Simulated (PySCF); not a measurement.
Calculated NMR parameters of O=CNC1=C[SiH2]C=C1

- Formula: C5H7NOSi
- SMILES: O=CNC1=C[SiH2]C=C1
- InChI: InChI=1S/C5H7NOSi/c7-4-6-5-1-2-8-3-5/h1-4H,8H2,(H,6,7)
- Point group of the computed structure: Cs
- Degrees of unsaturation: 4
- Carbon signals: 5
- Proton signals: 6

Atom-mapped SMILES (the numbers label the heavy atoms): `[O:1]=[CH:2][NH:3][C:4]1=[CH:5][SiH2:6][CH:7]=[CH:8]1`. Each H is labelled by its parent atom.

How the numbers were obtained: GFN2-xTB structure, GIAO PBE0/pcSseg-1 shieldings, in PySCF 2.14.0 with density-fitted response routines (no solvent, one computed conformer, no relativistic terms, rapidly exchanging positions averaged).

Scale: ¹H (σref 31.72) and ¹³C (σref 186.93) and ²⁹Si (σref 349.16) vs TMS; ¹⁵N (σref 267.73) against NH3; H2O for ¹⁷O (σref 336.08) (reference shieldings calculated alike).

| carbon | δC, type | δH (multiplicity) | HMBC from (2–3 bonds) | span of the C tensor (ppm) |
| --- | --- | --- | --- | --- |
| C2 | 160.2, CH | 8.47 (d) | – | 163 |
| C4 | 153.9, C | – | H(C2), H(C5), H(C8), H(C7), H(Si6) | 193 |
| C5 | 107.0, CH | 6.77 (t) | H(C8), H(C7), H(Si6) | 177 |
| C7 | 139.9, CH | 6.51 (m) | H(C5), H(C8), H(Si6) | 242 |
| C8 | 153.1, CH | 6.70 (d) | H(C5), H(C7), H(Si6) | 203 |

Other nuclei:
```
 atoms  nucleus                                                environment  δ (ppm)  σ (ppm)
 H(N3)       ¹H                         hydrogen on an amide-type nitrogen     6.38    25.34
H(Si6)       ¹H  hydrogen on a silicon bonded to 2 C, in a 5-membered ring     4.79    26.93
   Si6     ²⁹Si           silicon bonded to 2 C, 2 H, in a 5-membered ring    -38.6    387.8
    N3      ¹⁵N                                        amide-type nitrogen    169.9     97.8
    O1      ¹⁷O                                 amide-type carbonyl oxygen    466.6   -130.6
```

1. Carbon types of the structure: 1 × C, 4 × CH, leaving 3 H on heteroatoms.
2. δC 160.2: amide carbonyl carbon; it is a carbonyl in resonance with an O or N lone pair, the region of acids, esters and amides.
3. δC 153.9: alkene carbon bearing nitrogen; an sp2 carbon further deshielded by the attached heteroatom.
4. δC 153.1, 139.9: alkene CH; the olefinic region.
5. δC 107.0: β carbon of an enol-ether or enamine type C=C; the O or N lone pair pushes π density onto this β carbon and shields it.
6. δH 6.70, 6.51: hydrogen on an alkene CH; attached to an sp2 carbon and in the plane of the double bond.

Exchangeable OH/NH protons stand at their gas-phase positions; hydrogen bonding in a real sample shifts them, mostly to higher δ. Amide-type NH protons are broadened by 14N but still split neighbouring CH signals. Shifts are as computed. Against solution values, carbons near 30 ppm lie about +3 ppm off and those near 130 ppm about +5 ppm. Of 1211 compounds with measured shifts, 218 miss one by over three times the rms of a fit or turn the order of signals round; such compounds aren't used in these exercises. Hydrogen bonding in solution shields acid and N–H amide carbonyl oxygens by tens of ppm. Hydrogen bonding in solution deshields acid and N–H amide carbonyl carbons by as much as 10 ppm beyond these values. Unscaled 17O shifts of doubly bonded oxygen tend to come out too high, by tens of ppm or more. Experimental scales use liquid or dissolved standards, which lie at an offset from isolated NH3 (liquid NH3: subtract about 20 ppm) and H2O (liquid H2O: subtract about 36 ppm). Unscaled 15N shifts of sp2 nitrogen come out 20 to 40 ppm too high even then. No couplings were computed; multiplicities are counted from neighbouring protons, with m where these are inequivalent, close in shift, in a saturated or five-membered ring or joined by F or P, and br s for small geminal =CH2 splittings.

The PBE0/pcSseg-1 NMR shielding run behind this (15 atoms in its input) took 86 s of wall time on one thread of AMD EPYC, with a peak memory of 0.8 GiB. The host was shared with other jobs.
